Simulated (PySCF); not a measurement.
A series of related compounds: `[CH3][Ga]([CH3])([CH3])<-[SH2]`, C3H11GaS; `[CH3][Ga]([CH3])([CH3])<-[PH3]`, C3H12GaP; Ga(H2O)Me3 ([CH3][Ga]([CH3])([CH3])<-[OH2], C3H11GaO); Ga(NH2Me)Me3 (SMILES C[NH2]->[Ga]([CH3])([CH3])[CH3]); Ga(NH3)Me3 ([CH3][Ga]([CH3])([CH3])<-[NH3], C3H12GaN).

In vacuum, one computed conformer, rapidly exchanging positions averaged, relativity neglected. Geometry: PBE0-D3(BJ)/def2-SVP; σ from GIAO-B3LYP/pcSseg-1 (pcSseg-2 on Ga); PySCF 2.14.0 with density-fitted response routines.

Shifts are taken against calculated references (same method and geometry level): 71Ga vs [Ga(H2O)6]3+.

How does the 71Ga shift change along the series?

Results:


```json
{"compound": "Ga(H2S)Me3", "change": "donor: NH3 to H2S", "δ (ppm)": "602", "HOMO–LUMO gap (eV)": "6.49"}
{"compound": "Ga(PH3)Me3", "change": "donor: NH3 to PH3", "δ (ppm)": "519", "HOMO–LUMO gap (eV)": "6.70"}
{"compound": "Ga(H2O)Me3", "change": "donor: NH3 to H2O", "δ (ppm)": "594", "HOMO–LUMO gap (eV)": "6.22"}
{"compound": "Ga(NH2Me)Me3", "change": "donor: NH3 to NH2Me", "δ (ppm)": "504", "HOMO–LUMO gap (eV)": "6.61"}
{"compound": "Ga(NH3)Me3", "change": "base", "δ (ppm)": "507", "HOMO–LUMO gap (eV)": "6.33"}
```

Relativistic effects, spin–orbit coupling among them, are left out; they matter for Ga and for the light atoms bonded to it.

Run times: 5 timed runs behind this (B3LYP/pcSseg-1 Ga:pcSseg-2 NMR shielding; inputs of 16 to 20 atoms) took 15 to 33 s of wall time each (median 22 s), on one thread of various AMD EPYC, Arm Neoverse and Intel Xeon processors. The hosts were shared with other jobs.
